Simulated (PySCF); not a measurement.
**How methods differ on the ionisation energy of Md(72+)**

Md(72+) [Ar] 3d10 4s1 [4s1/2^1, M_J = 1/2] → Md(73+) [Ar] 3d10, as a difference of total energies. Calculation: PySCF 2.14, in an even-tempered Gaussian basis (15 s from 15 bohr⁻², ratio 2.8; 14 p from 20 bohr⁻², ratio 2.8; 8 d from 35 bohr⁻², ratio 2.8; 4 f from 75 bohr⁻², ratio 3); the two-component X2C-1e Hamiltonian. Correlated levels: [Ne] frozen; the 76 highest virtual spinors dropped. "Screened" scales the spin-orbit matrix elements by Boettger's factors to mimic the two-electron term; Breit and QED terms are absent.

```
                    method  ionisation energy (eV)
           GHF (spin-free)                  5997.6
          GMP2 (spin-free)                  5999.0
 GHF (screened spin-orbit)                  5995.0
GMP2 (screened spin-orbit)                  5996.4
```

Breit and QED terms and the two-electron picture change are absent.

For comparison: 6030 ± 70 eV (theoretical estimate listed by NIST; NIST Atomic Spectra Database, ionization energies).
